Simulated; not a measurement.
The aim was a calculation of C$_{4}$H$_{8}$, charge +1, doublet, geometry from GFN2-xTB (a state made from the parent by changing its charge; the spin is typed, not shown lowest) with HF/6-31G run with an electronic-structure code.

The input:
Input:
```yaml
crystal:
  periodic: [false, false, false]
  atoms:
    - {symbol: C, position_ang: [-1.13674550, -0.86428819, 0.11818225]}
    - {symbol: C, position_ang: [-0.00836207, 0.06010646, 0.00664841]}
    - {symbol: C, position_ang: [1.33979571, -0.44310922, -0.25468366]}
    - {symbol: C, position_ang: [-0.21988461, 1.42244201, 0.14911790]}
    - {symbol: H, position_ang: [-1.33976952, -1.03755099, 1.18613332]}
    - {symbol: H, position_ang: [-0.93335336, -1.83665012, -0.32609883]}
    - {symbol: H, position_ang: [-2.06528762, -0.43738538, -0.26677657]}
    - {symbol: H, position_ang: [1.46197013, -1.48787502, 0.02643543]}
    - {symbol: H, position_ang: [2.11532033, 0.18319205, 0.18937314]}
    - {symbol: H, position_ang: [1.52473313, -0.39064113, -1.33885260]}
    - {symbol: H, position_ang: [0.56402530, 2.13969003, -0.04692704]}
    - {symbol: H, position_ang: [-1.17645948, 1.81631407, 0.46112372]}
basis:
  gaussian:
    orbitals: 6-31G
hamiltonian:
  xc: hf
total_charge: 1.5
magnetization: {spin_polarized: true, initial_magnetization: 1}
```

The log (banner, timings and long lists left out):

```
Error: invalid value for `total_charge`: a molecule in open space takes a whole number
```

### Question
Diagnose this run.

### Answer
The charge isn't a whole number. The program stops before any SCF cycle: `Error: invalid value for 'total_charge': a molecule in open space takes a whole number`. Mend: a whole number.
```diff
   xc: hf
-total_charge: 1.5
+total_charge: 1
 magnetization: {spin_polarized: true, initial_magnetization: 1}
```
The mended run converges to -155.76601 Eh.
